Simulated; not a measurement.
Geometry optimisation, RKS PBE/def2-SVP.

The input (input.yaml):

```yaml
crystal:
  periodic: [false, false, false]
  atoms:
    - { symbol: Ga, position_ang: [-0.021011, 0.15912, -0.097785] }
    - { symbol: H, position_ang: [-0.096723, 0.282587, 1.479773] }
    - { symbol: C, position_ang: [1.801568, 0.072612, -0.900937] }
    - { symbol: H, position_ang: [2.015606, -1.019385, -0.970537] }
    - { symbol: H, position_ang: [1.761349, 0.434179, -1.951867] }
    - { symbol: C, position_ang: [2.90485, 0.781408, -0.105255] }
    - { symbol: H, position_ang: [3.914319, 0.608227, -0.534619] }
    - { symbol: H, position_ang: [2.753351, 1.880738, -0.076124] }
    - { symbol: H, position_ang: [2.939181, 0.436938, 0.949369] }
    - { symbol: C, position_ang: [-1.735376, 0.104705, -1.099504] }
    - { symbol: H, position_ang: [-2.280928, -0.786657, -0.715098] }
    - { symbol: H, position_ang: [-2.344626, 0.973753, -0.763987] }
    - { symbol: C, position_ang: [-1.621368, 0.066679, -2.62799] }
    - { symbol: H, position_ang: [-2.612828, -0.013378, -3.123076] }
    - { symbol: H, position_ang: [-1.135705, 0.981006, -3.028768] }
    - { symbol: H, position_ang: [-1.015195, -0.795199, -2.976904] }
    - { symbol: Cl, position_ang: [0.159588, -2.820464, 1.604954] }
    - { symbol: H, position_ang: [0.085048, -1.51327, 1.914556] }
basis:
  gaussian: { orbitals: def2-SVP }
hamiltonian:
  xc: pbe
relax:
  f_tol: 0.03
  max_steps: 50
output:
  orbitals: {}
```

Launched with:

```bash
$ dft run input.yaml --threads 4 --pin off --max-ram 5120MiB --backend cpu --events-out ev --progress --plain --runs-dir out
```

Task: Where does it end, and by what steps?

Result: It converged. The force dipped under the threshold on the way, but the program's further checks kept it going. After 24 steps the energy has fallen by 0.100 eV; H8 moved furthest, 1.15 Å.

```tsv
step	energy less start (eV)	largest force component (eV/Å)	accepted
0	0.0000	0.793	yes
1	-0.0452	0.191	yes
2	-0.0446	0.255	no
3	-0.0524	0.166	yes
4	-0.0592	0.107	yes
5	-0.0670	0.081	yes
6	-0.0698	0.088	yes
7	-0.0718	0.032	yes
8	-0.0728	0.100	yes
9	-0.0739	0.051	yes
10	-0.0748	0.099	yes
11	-0.0759	0.050	yes
12	-0.0770	0.153	yes
13	-0.0787	0.097	yes
14	-0.0813	0.032	yes
15	-0.0839	0.210	yes
16	-0.0885	0.102	yes
17	-0.0921	0.085	yes
18	-0.0948	0.106	yes
19	-0.0961	0.083	yes
20	-0.0982	0.051	yes
21	-0.0989	0.029	yes
22	-0.0994	0.038	yes
23	-0.0997	0.031	yes
24	-0.0998	0.016	yes
```

```xyz
18
Properties=species:S:1:pos:R:3
Ga -0.012 0.292 -0.187
H -0.121 0.592 1.429
C 1.817 0.472 -0.951
H 1.922 -0.306 -1.739
H 1.831 1.443 -1.497
C 2.962 0.396 0.065
H 3.957 0.504 -0.418
H 2.884 1.192 0.834
H 2.964 -0.573 0.605
C -1.760 0.067 -1.111
H -2.332 -0.686 -0.528
H -2.308 1.025 -0.966
C -1.695 -0.312 -2.596
H -2.707 -0.407 -3.046
H -1.147 0.444 -3.197
H -1.181 -1.282 -2.754
Cl 0.301 -2.161 1.328
H 0.096 -0.867 1.705
```

Whether the end is a true minimum wasn't checked by a vibrational analysis.

The run took 99 s on 4 threads of Intel(R) Xeon(R) Platinum 8259CL CPU @ 2.50GHz (Skylake/Cascade Lake), with other jobs on the host, peak memory 0.29 GiB.
